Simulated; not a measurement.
All-electron atom: the rutherfordium ion Rf6+ in [Rn] 5f12. All-electron calculation, non-relativistic Kohn-Sham, TPSS, spin-polarised, spherical densities, point nucleus; open shells are filled with parallel spins first (spin-orbit coupling, left out, can overturn this in heavy ions); meta-GGA in the generalised Kohn-Sham scheme; relativity is left out, which matters for an element this heavy. Program: a radial shooting solver on a logarithmic mesh with Libxc functionals.

Unscreened Slater integrals over Kohn-Sham orbitals (hartree). They are taken over the spin-up orbitals.

\begin{tabular}{lr}
integral & value \\ \hline
F0(6p,6p) & 0.62831 \\
F2(6p,6p) & 0.34888 \\
F0(6p,5f) & 0.74067 \\
F2(6p,5f) & 0.28703 \\
G2(6p,5f) & 0.12664 \\
G4(6p,5f) & 0.10330 \\
F0(6p,6s) & 0.65190 \\
G1(6p,6s) & 0.45596 \\
F0(5f,5f) & 1.0767 \\
F2(5f,5f) & 0.54891 \\
F4(5f,5f) & 0.36482 \\
F6(5f,5f) & 0.27052 \\
F0(5f,6s) & 0.78758 \\
G3(5f,6s) & 0.14101 \\
F0(6s,6s) & 0.67944 \\
\end{tabular}

Derived for the open shells (J is the average intra-shell exchange parameter used in DFT+U). 5f: F4/F2 = 0.665, F6/F2 = 0.493, J = (286 F2 + 195 F4 + 250 F6)/6435 = 0.04596 hartree.

Cost: the run behind this took 0.24 s of wall time on one thread (processor not recorded).
